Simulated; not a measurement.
A set of 12 reactions (ligand exchange), with CCSD(T)/CBS values in kJ/mol:

```csv
reaction,ΔE
`N[SiH2]BF` + HI → `N[SiH2]I` + `BF`,-133.9
`FB[O][GeH3]` + `CCN[SiH2]Cl` → `CC[N]([GeH3])[SiH2]Cl` + `OBF`,13.1
`C[CH2][Ga]1[O][SiH2]1` + HCl → `[Cl][Ga]1[O][SiH2]1` + `CC`,-120.6
`CS[CH2][ZnH]` + HBr → `[ZnH][Br]` + `CSC`,-179.4
`[NH2][AlH][SiH2][SiH2]Cl` + H₂Te → `[NH2][AlH][SiH2][TeH]` + `[SiH3]Cl`,-55.2
`N[SiH2]BF` + `O[SiH2]O` → `O[SiH2]OBF` + `N[SiH3]`,-178.9
`[NH2][Y]([OH])[F]` + `CNC` → `C[N](C)[Y]([NH2])[F]` + H₂O,77.9
`[OH][InH][Br]` + HBr → `[Br][InH][Br]` + H₂O,-108.7
`C#CC([SiH3])[SiH3]` + `C=C=C(N)F` → `C=C=C(F)N[SiH3]` + `C#CC[SiH3]`,-45.5
`N[SiH](N)[GeH3]` + HCl → `N[SiH](N)Cl` + GeH₄,-110.1
`C#CN(C)[SiH2]F` + `N[Si](F)(Cl)Cl` → `F[SiH2]N[Si](F)(Cl)Cl` + `C#CNC`,-0.6
`C/N=C\[SiH2]S` + `C=N` → `C=N[SiH2]S` + `C=NC`,-57.1
```

Gas-phase electronic energies from the program, PBE0-D4/def2-TZVP geometries. CCSD(T)/CBS is the MP2 limit (def2-TZVPP, def2-QZVPP) plus CCSD(T) − MP2 in def2-TZVPP, frozen cores. This one scheme is used for every species. Functionals use def2-TZVPP. B3LYP here is the variant with VWN-RPA as its local correlation; programs differ in this. Elements past krypton have def2 core potentials. For Br, Ga, Ge, I, In, Te, Y outer-core shells are correlated without core-valence functions, which leaves a few kJ/mol of doubt a bond. Scalar relativity is left out up to krypton. One conformer a species, not always the lowest.

(1) Give the mean, mean absolute and largest difference (level minus CCSD(T)/CBS, kJ/mol) for: PBE0-D4, ωB97X-V, ωB97M-V, B2PLYP, PBE, PBE0, B3LYP, HF/def2-TZVPP, MP2/def2-TZVPP, CCSD(T)/def2-TZVPP, MP2/def2-QZVPP, SCS-MP2/def2-QZVPP, HF/CBS(def2), CCSD/CBS(def2). (An estimate is asked.)

The largest T1 diagnostic in the set is 0.015, for `[Cl][Ga]1[O][SiH2]1` (customary mark 0.02).

CCSD(T)/CBS is a level of theory with its own doubt, and the functionals carry their triple-zeta basis error, so these figures describe this set and don't rank the functionals.

Results:

(1) The calculation gave: 
| level | mean | mean absolute | largest |
| --- | --- | --- | --- |
| PBE0-D4 | 2.3 | 4.5 | 9.3 |
| ωB97X-V | 1.8 | 4.5 | 9.2 |
| ωB97M-V | 0.0 | 3.4 | -8.3 |
| B2PLYP | -0.6 | 5.1 | -12.0 |
| PBE | 6.7 | 7.8 | 13.9 |
| PBE0 | 2.1 | 5.1 | 10.1 |
| B3LYP | 0.8 | 7.1 | 19.3 |
| HF/def2-TZVPP | -11.4 | 19.6 | -43.2 |
| MP2/def2-TZVPP | -2.4 | 4.4 | -8.5 |
| CCSD(T)/def2-TZVPP | 1.7 | 2.9 | 8.3 |
| MP2/def2-QZVPP | -3.5 | 4.6 | -13.5 |
| SCS-MP2/def2-QZVPP | -3.0 | 4.8 | -8.1 |
| HF/CBS(def2) | -11.7 | 20.3 | -44.3 |
| CCSD/CBS(def2) | -1.2 | 2.5 | -6.5 |

Wall-clock times of runs on species here (2 to 16 atoms): PBE0-D4/def2-TZVPP single point (44 runs), 0.2 to 13 s each on 2 to 4 threads, plus one NVIDIA H100 GPU for 2 of the runs; wB97M-V/def2-TZVPP single point (44 runs), 0.55 to 37 s each on 2 to 4 threads, plus one NVIDIA H100 GPU for 2 of the runs; MP2/def2-QZVPP single point (29 runs), 3.7 to 44 s each on 2 to 4 threads, plus one NVIDIA H100 GPU for 3 of the runs; PBE0-D4/def2-TZVP vibrational analysis (34 runs), 0.8 s to 3 min each on 2 to 4 threads, plus one NVIDIA H100 GPU for 2 of the runs. They ran on various AMD EPYC, Arm Neoverse and Intel Xeon processors (where recorded). Some hosts and some GPUs were shared, and the program was a development build.
